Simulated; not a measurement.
Reactions of CH6Si (`C[SiH3]`).

Isolated molecules relaxed with PBE0-D4/def2-TZVP; ΔE leaves out vibrations. CBS: MP2 limit from def2 TZ/QZ plus the TZ coupled-cluster correction, frozen cores. Small cases extrapolate CCSD(T) itself. Open shells (•) are unrestricted, without spin–orbit coupling. For Se outer-core shells are correlated without core-valence functions, so the limit isn't a true one: a few kJ/mol of doubt a bond, and 10 to 20 or more in all where bonds break to atoms. Scalar relativity is left out up to krypton. Each species was taken in one conformer, which may not be the lowest.

```json
{"reaction": "`C[SiH3]` → `[CH2][SiH3]`• + H•", "HF/CBS(def2) (eV)": "3.53", "CCSD(T)/CBS(def2) (eV)": "4.73"}
{"reaction": "`C[SiH3]` + `C[SiH](O)S` → `C[SiH](S)O[SiH3]` + CH₄", "HF/CBS(def2) (eV)": "-1.31", "CCSD(T)/CBS(def2) (eV)": "-1.15"}
{"reaction": "`C[SiH3]` + `[CH3][AlH][SH]` → `[CH3][AlH][S][SiH3]` + CH₄", "HF/CBS(def2) (eV)": "-0.64", "CCSD(T)/CBS(def2) (eV)": "-0.72"}
{"reaction": "`C[SiH3]` → H• + `C[SiH2]`•", "HF/CBS(def2) (eV)": "3.34", "CCSD(T)/CBS(def2) (eV)": "4.25"}
{"reaction": "`C[SiH3]` + `C#C[SeH]` → `C#C[Se]C` + SiH₄", "HF/CBS(def2) (eV)": "0.34", "CCSD(T)/CBS(def2) (eV)": "0.33"}
{"reaction": "`C[SiH3]` → H₂ + `C[SiH]`", "HF/CBS(def2) (eV)": "2.72", "CCSD(T)/CBS(def2) (eV)": "2.65"}
{"reaction": "`C[SiH3]` + `CCCCCCCCCCC` → `CCCCCCCCCCCC` + SiH₄", "HF/CBS(def2) (eV)": "0.58", "CCSD(T)/CBS(def2) (eV)": "0.46"}
```

Largest T1 diagnostic: 0.012, for `C[SiH]`.

Extrapolated directly: `C[SiH3]` → H₂ + `C[SiH]`.

Wall times of runs on species here (2 to 38 atoms): PBE0-D4/def2-TZVP relaxation (15 runs), 0.15 s to 6.5 min each on 2 to 11 threads, plus one NVIDIA H100 GPU for 2 of the runs; PBE0-D4/def2-TZVP vibrational analysis (11 runs), 0.15 s to 2.5 min each on 2 to 4 threads. They ran on various AMD EPYC, Arm Neoverse and Intel Xeon processors (where recorded). Some hosts were shared, so the times are rough. The program was a development build.
